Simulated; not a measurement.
Results of a calculation; reference values are marked as such.
Task: The mean radii <r> (bohr) of the occupied orbitals of an atom or ion are listed with their occupations. Code: a radial shooting solver on a logarithmic mesh with Libxc functionals. Model: Dirac Kohn-Sham, relativistic LDA (MacDonald-Vosko exchange, VWN5 correlation), spin-unpolarised, spherical densities, finite nucleus; Fermi nuclear charge, rms radius of each element as measured or else 0.836 A^(1/3) + 0.57 fm.

| orbital | occ. | <r> |
|---|---|---|
| 1s1/2 | 2 | 0.01347 |
| 2s1/2 | 2 | 0.05405 |
| 2p1/2 | 1 | 0.04338 |

Name the element and its charge. Open shells, if any, fill j = l - 1/2 first.

Result: Z = 93, neptunium, charge +88: Np88+ in [He] 2s2 2p1. The 1s radius gives Z: for a bare nucleus <r> = (2 gamma + 1)/(2Z) with gamma = sqrt(1 - (Z/c)^2), 0.01327 bohr for Z = 93, and screening makes it slightly larger (0.01347 here). The occupations add up to 5, and the charge is Z minus that.

Time and hardware: the run behind this took 0.03 s of wall time on one thread (processor not recorded).
